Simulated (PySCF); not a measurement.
# Ions at one geometry of Pb(CN)2

PySCF 2.14.0, RKS PBE0, Pb def2-SVP with ECP60, C def2-SVP, N def2-SVP; non-relativistic Hamiltonian with scalar-relativistic core potentials where named; density fitting; no spin-orbit coupling; singlets restricted, open shells unrestricted. The geometry is relaxed for charge 0, singlet, vacuum:

```xyz
5

Pb    0.0000    0.0000   -0.8202
C     1.6364    0.0000    0.7693
N     2.5625    0.0000    1.4743
C    -1.6364    0.0000    0.7693
N    -2.5625    0.0000    1.4743
```

Energies count from the relaxed state; an electron taken off or put on is at rest in vacuum. Charges and spins are Mulliken's.

```json
{"state": "charge 0, singlet, vacuum", "energy (eV)": "0.00", "spin squared": "0.00", "charge on Pb1 (e)": "0.83", "spin on Pb1 (e)": "0.00", "dipole about the centre of mass (D)": "6.59"}
{"state": "charge -1, doublet, vacuum", "energy (eV)": "-2.32", "spin squared": "0.75", "charge on Pb1 (e)": "0.03", "spin on Pb1 (e)": "0.97", "dipole about the centre of mass (D)": "7.08"}
```

Question: What does the state charge +1, doublet, vacuum give?

Answer: energy (eV) 10.91, spin squared 0.76, charge on Pb1 (e) 1.22, spin on Pb1 (e) 0.25, dipole about the centre of mass (D) 3.70.

With an electron taken off (doublet) the charges change, summed by element, by Pb +0.39 e, C +0.25 e, N +0.36 e. The vertical ionisation energy is 10.91 eV, against −ε(HOMO) = 8.89 eV of the relaxed state. The level lies 2.0 eV too high, as is usual for semilocal functionals and global hybrids, which keep a self-interaction error.

With an electron put on (doublet) the charges change, summed by element, by Pb -0.79 e, C +0.05 e, N -0.26 e. The vertical electron affinity is 2.32 eV, against −ε(LUMO) = 4.17 eV of the relaxed state. The basis has no diffuse functions, which an added electron needs.

Open shells may have lower solutions than those found.

Timing: 4 timed runs behind this (inputs of 5 atoms) took 1.7 to 23 s of wall time each, on 2 threads of Arm Neoverse V1. The hosts were shared with other jobs.
